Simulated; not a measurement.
Reactions of `C#[C][GeH2][C]#C`.

Calculated with an electronic-structure code (gas phase, PBE0-D4/def2-TZVP geometries, no zero-point term in ΔE). CBS: MP2 limit from def2 TZ/QZ plus the TZ coupled-cluster correction, frozen cores. This one scheme is used for every species, atoms too. DFT in def2-TZVPP. No spin–orbit coupling; open shells (•) take unrestricted orbitals. Spin–orbit coupling would lower the free atoms: a little for C; clearly for Ge. Bonds to Ge are less sure, by a few kJ/mol each and by 10 to 20 or more in all where they break to atoms, as the def2 sets lack core-valence functions. Scalar relativity is left out up to krypton. One conformer a species, not always the lowest.

```csv
reaction,PBE0-D4 (eV),ωB97X-V (eV),ωB97M-V (eV),CCSD(T)/CBS(def2) (eV)
`C#[C][GeH2][C]#C` + HCl → `C#[C][GeH2][Cl]` + `C#C`,-0.59,-0.60,-0.60,-0.55
`C#[C][GeH2][C]#C` + `BCCl` → `C#[C][GeH2][Cl]` + `BCC#C`,-1.14,-1.09,-1.09,-1.03
`C#[C][GeH2][C]#C` + `OCS` → `C#CC(O)S` + `C#[C][GeH3]`,0.26,0.32,0.32,0.37
`C#[C][GeH2][C]#C` + NH₃ → `C#[C][GeH2][NH2]` + `C#C`,0.14,0.10,0.11,0.13
`C#[C][GeH2][C]#C` → 4 C• + Ge• + 4 H•,38.46,38.23,38.27,38.38
`C#[C][GeH2][C]#C` + `CC(N)=O` → `C#CNC(C)=O` + `C#[C][GeH3]`,0.71,0.78,0.81,0.88
`C#[C][GeH2][C]#C` + SiH₄ → `C#[C][GeH2][SiH3]` + `C#C`,-0.10,-0.01,-0.01,-0.02
`C#[C][GeH2][C]#C` + `N=CO` → `C#COC=N` + `C#[C][GeH3]`,1.21,1.25,1.29,1.37
`C#[C][GeH2][C]#C` + H–F → `C#[C][GeH2][F]` + `C#C`,-0.39,-0.50,-0.48,-0.37
`C#[C][GeH2][C]#C` + CH₄ → `C#[C][GeH2][CH3]` + `C#C`,0.30,0.30,0.29,0.30
```

Largest T1 diagnostic: 0.015, for `C#CNC(C)=O`.

Wall-clock times of runs on species here (2 to 11 atoms): PBE0-D4/def2-TZVPP single point (21 runs), 0.15 to 3.8 s each; wB97X-V/def2-TZVPP single point (21 runs), 0.4 to 11 s each; PBE0-D4/def2-TZVP relaxation (21 runs), 0.65 to 44 s each; PBE0-D4/def2-TZVP vibrational analysis (19 runs), 1.2 s to 2.9 min each. They ran on 2 to 4 threads of various AMD EPYC, Arm Neoverse and Intel Xeon processors (where recorded). Some hosts were shared, and the program was a development build.
